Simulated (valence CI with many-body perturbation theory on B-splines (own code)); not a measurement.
The numbers below are computed, except where a source is named.
**Og⁸⁷⁺: input, log and results**

Method: configuration interaction combined with many-body perturbation theory (CI+MBPT): three valence electrons over a frozen Dirac-Fock core [Ar] 3d10, a basis of 11 s, 11 p, 9 d, 7 f, 5 g, 2 h, 1 i functions for each j, with the one-electron correlation potential Σ1 (screened to all orders), the two-electron term Σ2, the three-electron term Σ3, Breit, model QED; selected single and double excitations, second order for the rest (own B-spline code, finite nucleus).

Command, and the settings that its task file holds:

```sh
python run_cv.py task.json out
```

```
atom Og  Z=118  mass_number=295  rms_radius_fm=6.1352
core [Ar] 3d10
valence 4s2 4p1
avg = 1
basis = L
breit = 1
cap = 40000
capref = 1200
cscale = 1
de = 0.0
dress = 0
eps = 2e-08
h = 0.27
hh = 1
l2 = 3
lcore = 6
maxit = 60
n2 = 5
natural = 1
nlev = 60
nno = [7, 7, 6, 5, 4, 2, 1]
nroot = 26
nsp = [4, 4, 3, 2, 1, 0, 0]
pt2 = 1
qed = 1
rpa = 1
s1 = 1
s2 = 1
s3 = 1
screen = 1
tol = 2e-05
```

It took 110 s on 1 thread of Arm Neoverse V2, with other jobs on the host.

Log. The first blocks belong to the next ion, which gives the ionisation energy. Fields: 2J, parity (1 odd), roots, reference size, generating configurations, candidates as configurations/state functions, variational space P, stored matrix elements, Davidson steps; e2 is the range of second-order energies in hartree. The first line gives the box (bohr), its intervals, the orbitals and the steps of their self-consistent field. Window is the range of levels sought, series limit the energy at which the first omitted orbital would enter, core excitation an estimate of the first excitation out of the core, left out the lowest levels not solved, and shifts from estimates the range by which levels moved from their first estimate, all in cm⁻¹.

```
rmax 1.7 intervals 54 orbitals 81 references ['4s2 4p', '4s2 4d', '4s 4p2', '4s2 4f', '4s 4p 4d'] scf 2 t 1.3
2J=0 par=0 roots 2 ref 20 generators 2 cand 362/362 P 358/358 nnz 0 it 0
2J=0 par=0 roots 2 ref 20 generators 2 cand 24/24 P 377/377 nnz 0 it 0
   second order: generators 4 cand 5/5 e2 -0.00000 -0.00000
reference levels 671, estimated 311, window 28173151 1/cm; series limit 49165575, core excitation 35216439
2J=1 par=1 roots 7 ref 42 generators 10 cand 6175/9482 P 3882/5820 nnz 4e+06 it 4
2J=1 par=1 roots 7 ref 42 generators 17 cand 6082/9365 P 4558/6975 nnz 5.6e+06 it 4
   second order: generators 22 cand 5406/8210 e2 -0.00001 -0.00000
2J=1 par=0 roots 8 ref 44 generators 12 cand 6168/9448 P 4138/6200 nnz 4.4e+06 it 4
2J=1 par=0 roots 8 ref 44 generators 16 cand 4871/7483 P 4904/7432 nnz 6.3e+06 it 4
   second order: generators 25 cand 5058/7770 e2 -0.00001 -0.00000
2J=3 par=1 roots 11 ref 70 generators 10 cand 6721/15078 P 3921/7997 nnz 8e+06 it 5
2J=3 par=1 roots 11 ref 70 generators 19 cand 5510/12940 P 5385/11499 nnz 1.6e+07 it 5
   second order: generators 23 cand 4046/9438 e2 -0.00001 -0.00000
2J=3 par=0 roots 11 ref 73 generators 13 cand 7972/18250 P 3935/7999 nnz 7.8e+06 it 4
2J=3 par=0 roots 11 ref 73 generators 18 cand 5458/12914 P 5855/12645 nnz 1.8e+07 it 5
   second order: generators 25 cand 4524/9852 e2 -0.00002 -0.00000
2J=5 par=0 roots 13 ref 81 generators 14 cand 8658/22897 P 3693/7999 nnz 7.5e+06 it 6
2J=5 par=0 roots 13 ref 81 generators 18 cand 6356/17779 P 6826/17088 nnz 3.1e+07 it 6
   second order: generators 25 cand 3223/8690 e2 -0.00002 -0.00000
2J=5 par=1 roots 11 ref 74 generators 10 cand 7419/18769 P 3562/7997 nnz 7.7e+06 it 6
2J=5 par=1 roots 11 ref 74 generators 17 cand 6481/17713 P 5711/13766 nnz 2.2e+07 it 5
   second order: generators 22 cand 4332/11944 e2 -0.00001 -0.00000
2J=7 par=1 roots 7 ref 64 generators 9 cand 8532/23536 P 3516/7998 nnz 7.7e+06 it 4
2J=7 par=1 roots 7 ref 64 generators 14 cand 6213/18102 P 5505/13676 nnz 2.1e+07 it 4
   second order: generators 19 cand 5592/17114 e2 -0.00006 -0.00000
2J=7 par=0 roots 7 ref 67 generators 8 cand 8486/23495 P 3486/7998 nnz 7.5e+06 it 4
2J=7 par=0 roots 7 ref 67 generators 11 cand 6199/18063 P 5983/15532 nnz 2.7e+07 it 4
   second order: generators 17 cand 3702/10529 e2 -0.00003 -0.00001
2J=9 par=0 roots 3 ref 49 generators 5 cand 7404/20471 P 3498/7966 nnz 8.2e+06 it 4
2J=9 par=0 roots 3 ref 49 generators 6 cand 5189/15052 P 4662/11452 nnz 1.6e+07 it 4
   second order: generators 9 cand 4025/11566 e2 -0.00003 -0.00001
2J=9 par=1 roots 2 ref 42 generators 6 cand 7423/20417 P 2885/6098 nnz 4.6e+06 it 4
2J=9 par=1 roots 2 ref 42 generators 7 cand 5788/16859 P 4035/9256 nnz 1e+07 it 4
   second order: generators 7 cand 4638/13701 e2 -0.00004 -0.00002
2J=11 par=0 roots 1 ref 23 generators 1 cand 2489/6646 P 1835/3958 nnz 2.4e+06 it 4
2J=11 par=0 roots 1 ref 23 generators 2 cand 3381/9019 P 2283/5217 nnz 4.5e+06 it 4
   second order: generators 2 cand 2933/7760 e2 -0.00001 -0.00001
left out: unestimated 40907519, estimated 30154878, shifts from estimates -5 to 32
operators 2.3
```

The Davidson iterations converged.

No measured spectrum was set against this ion. As an estimate, large intervals hold to a few tenths of a per cent, small ones and those within an open d or f shell to about a per cent. The list stops below the first excitations out of the core. The start configuration was taken from a lighter ion of the sequence.

```yaml
Valence_energy: -1035.782 hartree
Ionisation_energy: 9137.3 eV
Reference_configurations_for_the_orbitals: 4s2 4p, 4s2 4d, 4s 4p2, 4s2 4f, 4s 4p 4d
Radial_orbitals: 81
Box_radius: 1.697 bohr
Largest_variational_space: 17088
Lowest_levels: (4s^2 4p1/2) J=1/2 0.00, (4s 4p1/2^2) J=1/2 16.35, (4s^2 4p3/2) J=3/2 97.79, (4s 4p1/2 4p3/2) J=3/2 [a] 112.01, (4s 4p1/2 4p3/2) J=5/2 113.29, (4s 4p1/2 4p3/2) J=3/2 [b] 114.79, (4s 4p1/2 4p3/2) J=1/2 115.02, (4s^2 4d3/2) J=3/2 122.28, (4p1/2^2 4p3/2) J=3/2 131.13, (4s 4p1/2 4d3/2) J=3/2 [a] 135.26, (4s 4p1/2 4d3/2) J=5/2 136.57, (4s 4p1/2 4d3/2) J=1/2 138.39, (4s^2 4d5/2) J=5/2 138.48, (4s 4p1/2 4d3/2) J=3/2 [b] 138.77 Ry
```

Levels are named by their leading jj configuration (3d3/2^4 stands for four electrons in 3d with j = 3/2), which in mixed levels can hold well under half, so a name can repeat and another be missing. Letters in brackets count levels of one name in rising energy.
